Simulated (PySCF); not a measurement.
Work out the structure from these simulated measurements.

Formula: C7H18InN.

* 1H NMR: chemical shifts (computed TMS as zero) by class: 2.21 (6 H), 2.11 (2 H), 1.97 (2 H), 0.74 (2 H), -0.31 (6 H) ppm [GIAO KT2/pcSseg-1 (def2-TZVP on In)]
* 13C NMR: chemical shifts (computed TMS as zero) by class: 66.0 (1 C), 47.2 (2 C), 31.1 (1 C), 13.9 (1 C), -9.3 (2 C) ppm [GIAO KT2/pcSseg-1 (def2-TZVP on In)]
* Rotational structure: rotational constants A, B, C: 1.304, 0.880, 0.813 GHz [PBE0-D3(BJ)/def2-SVP]
* NMR, other nuclei: isotropic shieldings of nuclei other than C and H, by class: 209 (1 N) ppm [GIAO KT2/pcSseg-1 (def2-TZVP on In)]
* Polarisability: 131.5 au [PBE0/def2-SVPD]
* UV, strongest line: among the 10 lowest singlet transitions: S2 at 5.62 eV (221 nm, f = 0.076) [TDDFT PBE0/def2-SVPD]

The electronic properties come from PySCF, for the isolated species, density fitting. Levels stand in brackets. Geometry: PBE0-D3(BJ)/def2-SVP, one conformer, isolated molecule. Atoms past krypton carry effective core potentials; spin–orbit coupling is left out. NMR classes are plain means over equivalent atoms (diastereotopic ones count apart unless rotation or inversion swaps them), as if these changed places fast.

Problem. What is the compound? Reason from the data.

Solution. 7 carbons fall into 5 classes; from least to most shielded: carbon bonded to C, N and 2 H (66.0 ppm), carbon bonded to N and 3 H (47.2 ppm, 2 C, up to 5.6 ppm apart in this geometry), carbon bonded to 2 C and 2 H (31.1 ppm), carbon bonded to C, In and 2 H (13.9 ppm), carbon bonded to In and 3 H (-9.3 ppm, 2 C). Hydrogen classes from least to most shielded: 6 H on 2 like atoms (carbon bonded to N and 3 H) (2.21 ppm, a mean of values up to 1.3 ppm apart in this geometry), 2 H on a carbon bonded to C, N and 2 H (2.11 ppm), 2 H on a carbon bonded to 2 C and 2 H (1.97 ppm), 2 H on a carbon bonded to C, In and 2 H (0.74 ppm), 6 H on 2 like atoms (carbon bonded to In and 3 H) (-0.31 ppm). The other shieldings belong to: 209 ppm, nitrogen bonded to 3 C and In. The optimised geometry has point group C1 and is an asymmetric top. Structure: `C[N]1(C)CC[CH2][In]<-1([CH3])[CH3]` (InMe2(dmp)). The assignments are read from this structure; whether some other isomer fits the data as well wasn't checked. NMR values of atoms bound to In lack the spin–orbit term that these neighbours bring.

Wall times with 27 atoms in the input: KT2/pcSseg-1 In:def2-TZVP NMR shielding, 43 s; TDDFT PBE0/def2-SVPD, 62 s; PBE0-D3(BJ)/def2-SVP geometry optimisation, 2 min. They ran on 2 threads of Intel Xeon 6975P-C. This isn't a like-for-like benchmark. The hosts were shared, so the times are rough.
